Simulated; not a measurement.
Results of a calculation; reference values are marked as such.
Al II, configuration [He] 2s2 2p5 3s2 3d1 (not the ground configuration). Level of theory: scalar-relativistic Kohn-Sham, exchange-only B88, spin-polarised, spherical densities, finite nucleus; open shells are filled with parallel spins first; Fermi nuclear charge, rms radius 3.061 fm (a radial shooting solver on a logarithmic mesh with Libxc functionals).

Normalised radial functions P(r) = r R(r), r in bohr:

```
   r/bohr * 2p down, o 3s up, + 3d up (the largest magnitude, 1.27, reaches the edge; | marks zero, & curves that meet)
   0.0109                             & o
  0.01239                             & o
  0.01408                             & o
    0.016                             & o
  0.01819                             & o
  0.02083                             +* o
  0.02368                             +* o
  0.02691                             +* o
  0.03059                             +* o
  0.03505                             + * o
  0.03983                             + * o
  0.04527                             + * o
  0.05145                             +  *o
  0.05848                             +   &
    0.067                             +   o*
  0.07614                             +   o *
  0.08654                             +   o  *
  0.09836                             +  o    *
   0.1118                             +  o      *
   0.1281                             + o         *
   0.1456                             +o           *
   0.1654                             &               *
    0.188                           o +                 *
   0.2137                          o  +                   *
   0.2448                         o   +                     *
   0.2783                       o     +                       *
   0.3163                      o      |+                       *
   0.3595                     o       |+                         *
   0.4086                     o       |+                         *
   0.4681                      o      |+                         *
    0.532                       o     | +                       *
   0.6046                        o    | +                     *
   0.6872                           o |  +                  *
    0.781                             |o +               *
   0.8948                             |   &           *
    1.017                             |    + o    *
    1.156                             |    +   * o
    1.314                             |     +*     o
    1.493                             |    * +       o
    1.711                             |  *    +       o
    1.944                             | *      +      o
     2.21                             |*        +    o
    2.511                             *         +  o
    2.877                             *         o+
     3.27                             *       o  +
    3.717                             *     o   +
    4.224                             *   o    +
    4.801                             * o     +
    5.501                             *o     +
    6.252                             *o    +
    7.106                             &   +
    8.076                             &  +
    9.179                             & +
    10.52                             &+
    11.95                             &+
    13.58                             &
```

2p down: eigenvalue -97.186 eV, 0 radial nodes, <r> = 0.575 bohr, 90 % of the charge inside 0.965 bohr. 3s up: eigenvalue -19.711 eV, 2 radial nodes at r = 0.161, 0.762 bohr, <r> = 2.10 bohr, 90 % of the charge inside 3.16 bohr. 3d up: eigenvalue -4.913 eV, 0 radial nodes, <r> = 3.83 bohr, 90 % of the charge inside 6.17 bohr.

The run behind this needed 0.27 s (wall time) on one thread (processor not recorded).
